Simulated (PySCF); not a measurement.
PySCF input (CCSD(T)/cc-pVDZ):

```python
from pyscf import gto, scf, mp, cc as ccmod

mol = gto.M(
    atom='''
    C    -1.02295599    0.16202151   -0.18222466
    S     0.50216921   -0.03524627    0.06037744
    H    -1.89697145   -0.40818871    0.12730887
    ''',
    basis='cc-pvdz',
    charge=0,
    spin=1,
    verbose=4,
)

mf = scf.UHF(mol)
mf.conv_tol = 1e-10
mf.max_cycle = 100
mf.kernel()
mo, _, stable, _ = mf.stability(return_status=True)
if not stable:
    mf.kernel(mf.make_rdm1(mo, mf.mo_occ))
mp2 = mp.MP2(mf, frozen=6).run()
cc = ccmod.CCSD(mf, frozen=6)
cc.max_cycle = 100
cc.kernel()
et = cc.ccsd_t()
print(f'E(CCSD(T)) = {cc.e_tot + et:.9f}')
```

Output:

```
PySCF version 2.14.0

[INPUT] verbose = 4
[INPUT] num. atoms = 3
[INPUT] num. electrons = 23
[INPUT] charge = 0
[INPUT] spin (= nelec alpha-beta = 2S) = 1
[INPUT] symmetry False subgroup None
[INPUT] Mole.unit = angstrom
[INPUT] Symbol           X                Y                Z      unit          X                Y                Z       unit  Magmom
[INPUT]  1 C     -1.022955990000   0.162021510000  -0.182224660000 AA   -1.933106658583   0.306176280188  -0.344354700542 Bohr   0.0
[INPUT]  2 S      0.502169210000  -0.035246270000   0.060377440000 AA    0.948962275089  -0.066605797212   0.114096825702 Bohr   0.0
[INPUT]  3 H     -1.896971450000  -0.408188710000   0.127308870000 AA   -3.584756506619  -0.771364869040   0.240578897528 Bohr   0.0

nuclear repulsion = 39.0334674281758
number of shells = 13
number of NR pGTOs = 74
number of NR cGTOs = 37
basis = cc-pvdz
ecp = {}

******** <class 'pyscf.scf.uhf.UHF'> ********
method = UHF
initial guess = minao
damping factor = 0
level_shift factor = 0
DIIS = <class 'pyscf.scf.diis.CDIIS'>
diis_start_cycle = 1
diis_space = 8
diis_damp = 0
SCF conv_tol = 1e-10
SCF conv_tol_grad = None
SCF max_cycles = 100
direct_scf = True
direct_scf_tol = 1e-13
number electrons alpha = 12  beta = 11
Set gradient conv threshold to 1e-05
init E= -436.016053717092
  alpha nocc = 12  HOMO = -0.0929341147706353  LUMO = -0.030656796908882
  beta  nocc = 11  HOMO = -0.368005174164277  LUMO = -0.0929341147706353

WARN: HOMO -0.0929341147706353 >= LUMO -0.0929341147706353

cycle= 1 E= -435.854316292218  delta_E= 0.162  |g|= 0.248  |ddm|=  1.3
  alpha nocc = 12  HOMO = -0.329033918018229  LUMO = 0.0338012381513719
  beta  nocc = 11  HOMO = -0.423258049235542  LUMO = 0.0240234785743576
  HOMO = -0.329033918018  LUMO = 0.0240234785744  gap/eV = 9.60718
cycle= 2 E= -435.881121705037  delta_E= -0.0268  |g|= 0.186  |ddm|= 0.393
  alpha nocc = 12  HOMO = -0.329575876702847  LUMO = 0.072684639701365
  beta  nocc = 11  HOMO = -0.403452466224249  LUMO = 0.0656616510717916
  HOMO = -0.329575876703  LUMO = 0.0656616510718  gap/eV = 10.75496
cycle= 3 E= -435.901236589073  delta_E= -0.0201  |g|= 0.0361  |ddm|= 0.161
  alpha nocc = 12  HOMO = -0.333073686576864  LUMO = 0.081434306901156
  beta  nocc = 11  HOMO = -0.39378342557507  LUMO = 0.0796589835278767
  HOMO = -0.333073686577  LUMO = 0.0796589835279  gap/eV = 11.23103
cycle= 4 E= -435.90298560276  delta_E= -0.00175  |g|= 0.0122  |ddm|= 0.0772
  alpha nocc = 12  HOMO = -0.33722960011242  LUMO = 0.080187634884402
  beta  nocc = 11  HOMO = -0.395938040815106  LUMO = 0.0796419420799404
  HOMO = -0.337229600112  LUMO = 0.0796419420799  gap/eV = 11.34365
cycle= 5 E= -435.903340049443  delta_E= -0.000354  |g|= 0.00807  |ddm|= 0.0295
  alpha nocc = 12  HOMO = -0.336844515392912  LUMO = 0.0822200386341821
  beta  nocc = 11  HOMO = -0.394994201515262  LUMO = 0.0807945995744461
  HOMO = -0.336844515393  LUMO = 0.0807945995744  gap/eV = 11.36454
cycle= 6 E= -435.903615695531  delta_E= -0.000276  |g|= 0.00631  |ddm|= 0.0236
  alpha nocc = 12  HOMO = -0.336410499745274  LUMO = 0.08377231128812
  beta  nocc = 11  HOMO = -0.395617659044428  LUMO = 0.081924382115559
  HOMO = -0.336410499745  LUMO = 0.0819243821156  gap/eV = 11.38347
cycle= 7 E= -435.903899238023  delta_E= -0.000284  |g|= 0.00564  |ddm|= 0.0251
  alpha nocc = 12  HOMO = -0.335492001000651  LUMO = 0.0852096442165315
  beta  nocc = 11  HOMO = -0.396028163286361  LUMO = 0.0833947758240261
  HOMO = -0.335492001001  LUMO = 0.083394775824  gap/eV = 11.39849
cycle= 8 E= -435.904206513759  delta_E= -0.000307  |g|= 0.00541  |ddm|= 0.0285
  alpha nocc = 12  HOMO = -0.335059043298746  LUMO = 0.0862750601579944
  beta  nocc = 11  HOMO = -0.39657481605001  LUMO = 0.0848283347214019
  HOMO = -0.335059043299  LUMO = 0.0848283347214  gap/eV = 11.42572
cycle= 9 E= -435.904469743228  delta_E= -0.000263  |g|= 0.00532  |ddm|= 0.025
  alpha nocc = 12  HOMO = -0.334272378382185  LUMO = 0.0882371407219973
  beta  nocc = 11  HOMO = -0.397254339002839  LUMO = 0.0879444846812079
  HOMO = -0.334272378382  LUMO = 0.0879444846812  gap/eV = 11.48911
cycle= 10 E= -435.904910618623  delta_E= -0.000441  |g|= 0.00514  |ddm|= 0.0429
  alpha nocc = 12  HOMO = -0.331372071721705  LUMO = 0.105249518975914
  beta  nocc = 11  HOMO = -0.401273532462967  LUMO = 0.0967401547557167
  HOMO = -0.331372071722  LUMO = 0.0967401547557  gap/eV = 11.64953
cycle= 11 E= -435.906097593513  delta_E= -0.00119  |g|= 0.00413  |ddm|= 0.168
  alpha nocc = 12  HOMO = -0.332229130713876  LUMO = 0.0965323401413452
  beta  nocc = 11  HOMO = -0.398900903747141  LUMO = 0.093368495732113
  HOMO = -0.332229130714  LUMO = 0.0933684957321  gap/eV = 11.58110
cycle= 12 E= -435.905842749757  delta_E= 0.000255  |g|= 0.00356  |ddm|= 0.0605
  alpha nocc = 12  HOMO = -0.330437251890276  LUMO = 0.109569389963712
  beta  nocc = 11  HOMO = -0.40306557591126  LUMO = 0.0999749709475046
  HOMO = -0.33043725189  LUMO = 0.0999749709475  gap/eV = 11.71211
cycle= 13 E= -435.906079784512  delta_E= -0.000237  |g|= 0.00326  |ddm|= 0.113
  alpha nocc = 12  HOMO = -0.331547355143536  LUMO = 0.101013740998372
  beta  nocc = 11  HOMO = -0.400311722171075  LUMO = 0.0959553130081461
  HOMO = -0.331547355144  LUMO = 0.0959553130081  gap/eV = 11.63294
cycle= 14 E= -435.906081721404  delta_E= -1.94e-06  |g|= 0.00178  |ddm|= 0.0643
  alpha nocc = 12  HOMO = -0.330972834843412  LUMO = 0.105647635077351
  beta  nocc = 11  HOMO = -0.401629140485337  LUMO = 0.0982178953816817
  HOMO = -0.330972834843  LUMO = 0.0982178953817  gap/eV = 11.67887
cycle= 15 E= -435.906136297899  delta_E= -5.46e-05  |g|= 0.000394  |ddm|= 0.0372
  alpha nocc = 12  HOMO = -0.331074796140351  LUMO = 0.104908561898368
  beta  nocc = 11  HOMO = -0.401511495754291  LUMO = 0.0979977260254201
  HOMO = -0.33107479614  LUMO = 0.0979977260254  gap/eV = 11.67566
cycle= 16 E= -435.906136887188  delta_E= -5.89e-07  |g|= 0.000105  |ddm|= 0.00476
  alpha nocc = 12  HOMO = -0.331043706502409  LUMO = 0.1051801770907
  beta  nocc = 11  HOMO = -0.401553543273204  LUMO = 0.0981174502584135
  HOMO = -0.331043706502  LUMO = 0.0981174502584  gap/eV = 11.67807
cycle= 17 E= -435.906137017659  delta_E= -1.3e-07  |g|= 3.12e-05  |ddm|= 0.00208
  alpha nocc = 12  HOMO = -0.331062441333015  LUMO = 0.105047813252784
  beta  nocc = 11  HOMO = -0.401526595412385  LUMO = 0.0980569888210319
  HOMO = -0.331062441333  LUMO = 0.098056988821  gap/eV = 11.67693
cycle= 18 E= -435.906137009025  delta_E= 8.63e-09  |g|= 3.93e-05  |ddm|= 0.00103
  alpha nocc = 12  HOMO = -0.331049012031902  LUMO = 0.105139844326285
  beta  nocc = 11  HOMO = -0.401549664359149  LUMO = 0.0981019478318852
  HOMO = -0.331049012032  LUMO = 0.0981019478319  gap/eV = 11.67779
cycle= 19 E= -435.906137027716  delta_E= -1.87e-08  |g|= 6.3e-06  |ddm|= 0.000696
  alpha nocc = 12  HOMO = -0.331050917990387  LUMO = 0.105123559673166
  beta  nocc = 11  HOMO = -0.401545311082474  LUMO = 0.0980943404145047
  HOMO = -0.33105091799  LUMO = 0.0980943404145  gap/eV = 11.67764
cycle= 20 E= -435.906137028093  delta_E= -3.77e-10  |g|= 2.32e-06  |ddm|= 0.000123
  alpha nocc = 12  HOMO = -0.331050263275295  LUMO = 0.105128631368338
  beta  nocc = 11  HOMO = -0.401546791621564  LUMO = 0.098096893532567
  HOMO = -0.331050263275  LUMO = 0.0980968935326  gap/eV = 11.67769
cycle= 21 E= -435.906137028156  delta_E= -6.29e-11  |g|= 5.23e-07  |ddm|= 4.13e-05
  alpha nocc = 12  HOMO = -0.331050183405458  LUMO = 0.105128441293077
  beta  nocc = 11  HOMO = -0.401546679255359  LUMO = 0.0980968757363598
  HOMO = -0.331050183405  LUMO = 0.0980968757364  gap/eV = 11.67769
Extra cycle  E= -435.906137028158  delta_E= -1.71e-12  |g|= 3.78e-07  |ddm|= 8.24e-07
converged SCF energy = -435.906137028158  <S^2> = 0.97100573  2S+1 = 2.2099826
uhf_internal: lowest eigs of H = [0.06795506 0.09235015 0.26827316]
<class 'pyscf.scf.uhf.UHF'> wavefunction is stable in the internal stability analysis

******** <class 'pyscf.mp.ump2.UMP2'> ********
nocc = (np.int64(6), np.int64(5)), nmo = (31, 31)
frozen orbitals 6
E(UMP2) = -436.135070293932  E_corr = -0.228933265774831
E(SCS-UMP2) = -436.128987513658  E_corr = -0.222850485500274
E_corr(same-spin) = -0.0598493462648352
E_corr(oppo-spin) = -0.169083919509996

******** <class 'pyscf.cc.uccsd.UCCSD'> ********
CC2 = 0
CCSD nocc = (np.int64(6), np.int64(5)), nmo = (31, 31)
frozen orbitals 6
max_cycle = 100
direct = 0
conv_tol = 1e-07
conv_tol_normt = 1e-06
diis_space = 6
diis_start_cycle = 0
diis_start_energy_diff = 1e+09
Init t2, MP2 energy = -0.228933270290043
Init E_corr(UCCSD) = -0.228933270290252
cycle = 1  E_corr(UCCSD) = -0.243713812717868  dE = -0.0147805424  norm(t1,t2) = 0.0974647
cycle = 2  E_corr(UCCSD) = -0.253287626377951  dE = -0.00957381366  norm(t1,t2) = 0.0471439
cycle = 3  E_corr(UCCSD) = -0.257392281235866  dE = -0.00410465486  norm(t1,t2) = 0.0381776
cycle = 4  E_corr(UCCSD) = -0.263667532570553  dE = -0.00627525133  norm(t1,t2) = 0.024033
cycle = 5  E_corr(UCCSD) = -0.263188799150473  dE = 0.00047873342  norm(t1,t2) = 0.00948766
cycle = 6  E_corr(UCCSD) = -0.263591681376103  dE = -0.000402882226  norm(t1,t2) = 0.00238454
cycle = 7  E_corr(UCCSD) = -0.263585727765759  dE = 5.95361034e-06  norm(t1,t2) = 0.000915022
cycle = 8  E_corr(UCCSD) = -0.263581528485299  dE = 4.19928046e-06  norm(t1,t2) = 0.000357722
cycle = 9  E_corr(UCCSD) = -0.263581758229846  dE = -2.29744547e-07  norm(t1,t2) = 0.000201567
cycle = 10  E_corr(UCCSD) = -0.26357995717186  dE = 1.80105799e-06  norm(t1,t2) = 8.42985e-05
cycle = 11  E_corr(UCCSD) = -0.263580402075499  dE = -4.44903639e-07  norm(t1,t2) = 3.66433e-05
cycle = 12  E_corr(UCCSD) = -0.263579903744852  dE = 4.98330647e-07  norm(t1,t2) = 1.56901e-05
cycle = 13  E_corr(UCCSD) = -0.263580004645402  dE = -1.0090055e-07  norm(t1,t2) = 8.25874e-06
cycle = 14  E_corr(UCCSD) = -0.263580172706035  dE = -1.68060633e-07  norm(t1,t2) = 3.99934e-06
cycle = 15  E_corr(UCCSD) = -0.263580267315243  dE = -9.46092082e-08  norm(t1,t2) = 1.80933e-06
cycle = 16  E_corr(UCCSD) = -0.263580322386043  dE = -5.50707995e-08  norm(t1,t2) = 6.95593e-07
UCCSD converged
E(UCCSD) = -436.1697173505435  E_corr = -0.2635803223860425
UCCSD(T) correction = -0.0110812223240819
E(CCSD(T)) = -436.180798573
```

It need not be the lowest isomer of its formula.

The determinant is spin-contaminated: <S^2> is 0.97 against 0.75 for a pure state.

The alpha LUMO printed in the last SCF cycle (0.105 hartree) matches the second beta virtual orbital. Among the converged orbital energies the lowest alpha virtual lies at 0.051 hartree, so the printed gap is too large.
